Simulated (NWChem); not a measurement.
# CH$_{2}$FNOSi; SMILES [Si@H]1(F)N=CO1

```xyz
7

F      0.0082     1.7986    -0.4723
Si    -0.0583     0.4560     0.4033
N     -1.1092    -0.8490    -0.1392
C      0.0060    -1.4588    -0.3239
O      1.1304    -0.7183    -0.0693
H     -0.0160     0.8392     1.8262
H      0.1649    -2.5000    -0.6448
```
Atoms are numbered in this order, from 1.

All runs: NWChem. Pople sets run with spherical d functions. All runs use the structure optimised with PBE0/def2-SVP. Atomic charges in e: unrestrained fits to the electrostatic potential beside Mulliken populations; buried atoms are poorly determined by the fit.

Problem. Predict the results for Hartree-Fock/6-31G*. Quantities: ESP F1; Mulliken F1; ESP Si2; Mulliken Si2; ESP N3; Mulliken N3; ESP C4; Mulliken C4; ESP O5; Mulliken O5; relative RMS misfit of the potential (%).

Solution. 
```yaml
ESP F1: -0.39
Mulliken F1: -0.51
ESP Si2: 1.38
Mulliken Si2: 1.37
ESP N3: -0.82
Mulliken N3: -0.65
ESP C4: 0.59
Mulliken C4: 0.44
ESP O5: -0.64
Mulliken O5: -0.74
relative RMS misfit of the potential (%): 21
```
